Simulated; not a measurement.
As IV, 30 electrons, occupied as [Ar] 3d10 4s2 (the NIST ground configuration). Method: scalar-relativistic Kohn-Sham, LDA (Slater exchange, VWN5 correlation), spin-polarised, spherical densities, point nucleus; computed with a radial shooting solver on a logarithmic mesh with Libxc functionals.

Normalised radial functions P(r) = r R(r), r in bohr:

r	3p	4s
0.002562	0.0031	0.0409
0.003336	0.0050	0.0515
0.004309	0.0080	0.0638
0.00561	0.0130	0.0788
0.007247	0.0207	0.0953
0.009437	0.0333	0.1137
0.01229	0.0531	0.1320
0.01587	0.0826	0.1471
0.02067	0.1280	0.1559
0.0267	0.1915	0.1521
0.03477	0.2816	0.1285
0.04491	0.3940	0.0798
0.05848	0.5280	0.0002
0.07614	0.6571	-0.1022
0.09836	0.7340	-0.2016
0.1281	0.6983	-0.2634
0.1654	0.4880	-0.2371
0.2154	0.0629	-0.0918
0.2783	-0.4909	0.1369
0.3624	-1.0388	0.3598
0.4718	-1.3504	0.4244
0.6095	-1.3144	0.2493
0.7936	-0.9950	-0.1350
1.025	-0.5941	-0.5502
1.335	-0.2626	-0.8276
1.724	-0.0854	-0.8374
2.245	-0.0175	-0.6127
2.924	-0.0020	-0.3147
3.777	-0.0001	-0.1104
4.918	0.0000	-0.0225

3p: eigenvalue -167.95 eV, 1 radial node at r = 0.222 bohr, <r> = 0.617 bohr, 90 % of the charge inside 0.948 bohr. 4s: eigenvalue -44.864 eV, 3 radial nodes at r = 0.0585, 0.240, 0.730 bohr, <r> = 1.74 bohr, 90 % of the charge inside 2.54 bohr.

Timing: the run behind this needed 0.12 s on one thread of Intel Xeon 6975P-C. The host was shared, so the time is rough.
